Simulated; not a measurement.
Reactions of GeH6O2Si, SMILES `O[SiH2][O][GeH3]`.

Program: an electronic-structure code. Geometries: PBE0-D4/def2-TZVP. ΔE: electronic, gas phase. CCSD(T)/CBS adds triple-zeta CCSD(T) − MP2 to the extrapolated MP2 energy (def2 sets, frozen cores). This one scheme is used for every species. DFT in def2-TZVPP. For Ga, Ge outer-core shells are correlated without core-valence functions, which leaves a few kJ/mol of doubt a bond. Scalar relativity is left out up to krypton. Each species was taken in one conformer, which may not be the lowest.

```
                                                                      reaction  ωB97X-V (eV)  CCSD(T)/CBS(def2) (eV)
                        `O[SiH2][O][GeH3]` + `BN` → `BN[SiH2]O` + `[OH][GeH3]`          0.74                    0.73
    `O[SiH2][O][GeH3]` + `S[SiH](Cl)Cl` → `O[SiH2]S[SiH](Cl)Cl` + `[OH][GeH3]`          0.51                    0.50
                     `O[SiH2][O][GeH3]` + `OPO` → `O[P](O)[GeH3]` + `O[SiH2]O`          0.36                    0.34
 `O[SiH2][O][GeH3]` + `[NH2][GaH][OH]` → `[NH2][GaH][O][SiH2]O` + `[OH][GeH3]`         -0.07                   -0.06
  `O[SiH2][O][GeH3]` + `N[SiH2][SiH3]` → `O[SiH2]N[SiH2][SiH3]` + `[OH][GeH3]`          0.52                    0.51
                 `O[SiH2][O][GeH3]` + `N[SiH3]` → `N[SiH2][GeH3]` + `O[SiH2]O`          0.26                    0.22
      `O[SiH2][O][GeH3]` + `CN[SiH2]Cl` → `CN([SiH2]O)[SiH2]Cl` + `[OH][GeH3]`          0.65                    0.65
              `O[SiH2][O][GeH3]` + `N[SiH3]` → `[SiH3][NH][GeH3]` + `O[SiH2]O`          0.30                    0.27
           `O[SiH2][O][GeH3]` + `CS[SiH3]` → `[SiH3]S[CH2][GeH3]` + `O[SiH2]O`          0.58                    0.51
`O[SiH2][O][GeH3]` + `O[Si](F)(Cl)Cl` → `O[SiH2]O[Si](F)(Cl)Cl` + `[OH][GeH3]`         -0.02                   -0.02
```

Largest T1 diagnostic: 0.014, for `[NH2][GaH][OH]`.

Wall times of runs on species here (6 to 14 atoms): PBE0-D4/def2-TZVPP single point (22 runs), 0.4 to 7.5 s each on 2 to 4 threads, plus one NVIDIA H100 GPU for 4 of the runs; PBE0-D4/def2-TZVP vibrational analysis (16 runs), 9 s to 3.5 min each on 2 to 4 threads. They ran on various AMD EPYC, Arm Neoverse and Intel Xeon processors (where recorded). Some hosts and some GPUs were shared, so the times are rough. The program was a development build.
